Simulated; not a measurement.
# Molecular dynamics of Y$_{27}$HO

input.yaml

```yaml
accuracy: low
crystal:
  lattice:
    - [10.95, 0.0, 0.0]
    - [5.475, 9.482978, 0.0]
    - [0.0, 0.0, 20.73415]
  atoms:
    - { symbol: "Y", position: [0.0, 0.0, 0.0482296] }
    - { symbol: "Y", position: [0.3333333, 0.0, 0.0482296] }
    - { symbol: "Y", position: [0.6666667, 0.0, 0.0482296] }
    - { symbol: "Y", position: [0.0, 0.3333333, 0.0482296] }
    - { symbol: "Y", position: [0.3333333, 0.3333333, 0.0482296] }
    - { symbol: "Y", position: [0.6666667, 0.3333333, 0.0482296] }
    - { symbol: "Y", position: [0.0, 0.6666667, 0.0482296] }
    - { symbol: "Y", position: [0.3333333, 0.6666667, 0.0482296] }
    - { symbol: "Y", position: [0.6666667, 0.6666667, 0.0482296] }
    - { symbol: "Y", position: [-0.1111111, 0.2222222, 0.1865075] }
    - { symbol: "Y", position: [0.2222222, 0.2222222, 0.1865075] }
    - { symbol: "Y", position: [0.5555556, 0.2222222, 0.1865075] }
    - { symbol: "Y", position: [-0.1111111, 0.5555556, 0.1865075] }
    - { symbol: "Y", position: [0.2222222, 0.5555556, 0.1865075] }
    - { symbol: "Y", position: [0.5555556, 0.5555556, 0.1865075] }
    - { symbol: "Y", position: [-0.1111111, 0.8888889, 0.1865075] }
    - { symbol: "Y", position: [0.2222222, 0.8888889, 0.1865075] }
    - { symbol: "Y", position: [0.5555556, 0.8888889, 0.1865075] }
    - { symbol: "Y", position: [0.0, 0.0, 0.3247854] }
    - { symbol: "Y", position: [0.3333333, 0.0, 0.3247854] }
    - { symbol: "Y", position: [0.6666667, 0.0, 0.3247854] }
    - { symbol: "Y", position: [0.0, 0.3333333, 0.3247854] }
    - { symbol: "Y", position: [0.3333333, 0.3333333, 0.3247854] }
    - { symbol: "Y", position: [0.6666667, 0.3333333, 0.3247854] }
    - { symbol: "Y", position: [0.0, 0.6666667, 0.3247854] }
    - { symbol: "Y", position: [0.3333333, 0.6666667, 0.3247854] }
    - { symbol: "Y", position: [0.6666667, 0.6666667, 0.3247854] }
    - { symbol: O, position: [0.8296129, 0.3316108, 0.5152955] }
    - { symbol: H, position: [0.8041406, 0.3605944, 0.5601491] }
basis:
  ecutwfc: 420.0
kpoints:
  mp_grid: { grid: [1, 1, 1] }
hamiltonian:
  xc: lda
scf:
  occupations: { method: fermi_dirac, width: 0.05 }
  lower_state_search: "off"
md:
  timestep: 0.5
  n_steps: 500
  ensemble: nve
  initial_velocities: zero
  seed: 291741
  initial_site_velocities:
    - { site: 27, velocity: [0.006847, 0.0, -0.00816] }
    - { site: 28, velocity: [0.006847, 0.0, -0.00816] }
  constraints: [{ sites: [0, 1, 2, 3, 4, 5, 6, 7, 8] }]
```

Command:

```bash
$ dft run input.yaml --threads 4 --pin off --max-ram 10240MiB --backend cpu --events-out ev --progress --plain --runs-dir out
```

It starts from an unrelaxed structure (largest force component 0.55 eV/Å).

Output, in part (step lines):

```
md step     0: t =     0.00 fs  T =    38.7 K  F+E_penalty+E_count = -101681.53057729 eV  E_kin = 0.100001 eV  conserved = -101681.43057590 eV  (18 SCF iters)
md step     1: t =     0.50 fs  T =    39.9 K  F+E_penalty+E_count = -101681.53383738 eV  E_kin = 0.103261 eV  conserved = -101681.43057666 eV  (8 SCF iters)
md step     2: t =     1.00 fs  T =    41.3 K  F+E_penalty+E_count = -101681.53733014 eV  E_kin = 0.106751 eV  conserved = -101681.43057884 eV  (8 SCF iters)
md step     3: t =     1.50 fs  T =    42.7 K  F+E_penalty+E_count = -101681.54102214 eV  E_kin = 0.110441 eV  conserved = -101681.43058135 eV  (8 SCF iters)
md step     4: t =     2.00 fs  T =    44.2 K  F+E_penalty+E_count = -101681.54487460 eV  E_kin = 0.114292 eV  conserved = -101681.43058298 eV  (8 SCF iters)
md step     5: t =     2.50 fs  T =    45.8 K  F+E_penalty+E_count = -101681.54886267 eV  E_kin = 0.118280 eV  conserved = -101681.43058278 eV  (4 SCF iters)
md step     6: t =     3.00 fs  T =    47.3 K  F+E_penalty+E_count = -101681.55298875 eV  E_kin = 0.122408 eV  conserved = -101681.43058073 eV  (3 SCF iters)
md step     7: t =     3.50 fs  T =    49.0 K  F+E_penalty+E_count = -101681.55728333 eV  E_kin = 0.126706 eV  conserved = -101681.43057760 eV  (3 SCF iters)
[... lines left out ...]
md step   500: t =   250.00 fs  T =  1196.7 K  F+E_penalty+E_count = -101684.51990886 eV  E_kin = 3.093753 eV  conserved = -101681.42615564 eV  (9 SCF iters)
```

The steps, from the saved trajectory:

```
time (fs)  T (K)  potential energy less start (eV)  conserved less start (meV/atom)
        0     39                             0.000                             0.00
        8     68                            -0.076                             0.00
       16    121                            -0.213                             0.00
       24    207                            -0.435                             0.00
       32    330                            -0.752                             0.00
       40    478                            -1.135                             0.00
       48    658                            -1.600                             0.00
       56    933                            -2.311                             0.00
       64   1375                            -3.454                             0.00
       72   1800                            -4.554                            -0.05
       80   1087                            -2.710                             0.05
       88   1839                            -4.656                            -0.08
       96   1492                            -3.758                            -0.01
      104   1388                            -3.488                            -0.04
      112   1640                            -4.142                            -0.10
      120   1453                            -3.655                             0.03
      128   1182                            -2.955                             0.02
      136   1048                            -2.612                            -0.13
      144    894                            -2.210                             0.01
      152    779                            -1.917                            -0.09
      160    664                            -1.618                            -0.06
      168    573                            -1.381                             0.04
      176    701                            -1.713                             0.00
      184    972                            -2.417                            -0.16
      192   1135                            -2.830                             0.10
      200   1400                            -3.524                            -0.16
      208   1539                            -3.880                            -0.02
      216   1316                            -3.301                             0.00
      224   1188                            -2.969                             0.06
      232   1963                            -4.975                             0.00
      240   1695                            -4.281                             0.01
      248   1070                            -2.668                            -0.04
```

All steps were run. The conserved energy stayed within 0.3 meV per atom of its start (net change 0.15 meV per atom), so the integration is sound. A run of 0.25 ps of so small a system gives no equilibrium averages. Limits of this set-up: coarse k mesh, slab without dipole correction, open-shell adsorbate without spin, low accuracy level.

Mean squared displacements from the first frame to the last: Y 0.25 Å², O 15.83 Å², H 91.12 Å².

Last frame:

```xyz
29
Lattice="10.9500 0.0000 0.0000 5.4750 9.4830 0.0000 0.0000 0.0000 20.7341" Properties=species:S:1:pos:R:3
Y 0.000 0.000 1.000
Y 3.650 0.000 1.000
Y 7.300 0.000 1.000
Y 1.825 3.161 1.000
Y 5.475 3.161 1.000
Y 9.125 3.161 1.000
Y 3.650 6.322 1.000
Y 7.300 6.322 1.000
Y 10.950 6.322 1.000
Y 0.034 2.100 3.550
Y 3.793 2.050 3.293
Y 7.263 2.072 3.347
Y 1.905 5.311 3.391
Y 5.488 5.220 3.401
Y 9.062 5.290 3.441
Y 3.683 8.454 3.400
Y 7.292 8.434 3.413
Y 10.971 8.398 3.393
Y 0.026 -0.032 6.050
Y 3.752 -0.048 5.952
Y 7.239 -0.090 5.976
Y 2.072 3.191 5.942
Y 5.497 3.131 6.038
Y 8.912 3.156 6.181
Y 3.780 6.364 5.968
Y 7.181 6.379 5.975
Y 10.934 6.149 6.140
O 10.720 4.717 7.034
H 10.614 6.079 2.448
```

The run took 19 min on 4 threads of Intel(R) Xeon(R) 6975P-C (Granite Rapids), with other jobs on the host, peak memory 1.7 GiB.
